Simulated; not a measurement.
Fe4+, configuration [Ar] 3d3.5 4d0.5 (fractional occupations, a model configuration). Calculated with a radial shooting solver on a logarithmic mesh with Libxc functionals: non-relativistic Kohn-Sham, r2SCAN, spin-polarised, spherical densities, point nucleus; open shells are filled with parallel spins first; meta-GGA in the generalised Kohn-Sham scheme.

X-ray form factor f0, the Fourier transform of the density (f0(0) = 22):

sin(theta)/lambda (1/angstrom),f0 (electrons)
0.05,21.734
0.1,21.015
0.15,20.009
0.2,18.845
0.25,17.591
0.3,16.292
0.4,13.739
0.5,11.519
0.6,9.788
0.8,7.640
1,6.518
1.25,5.568
1.5,4.699
2,3.167

Time and hardware: the calculation behind this took 0.11 s of wall time on one thread (processor not recorded).
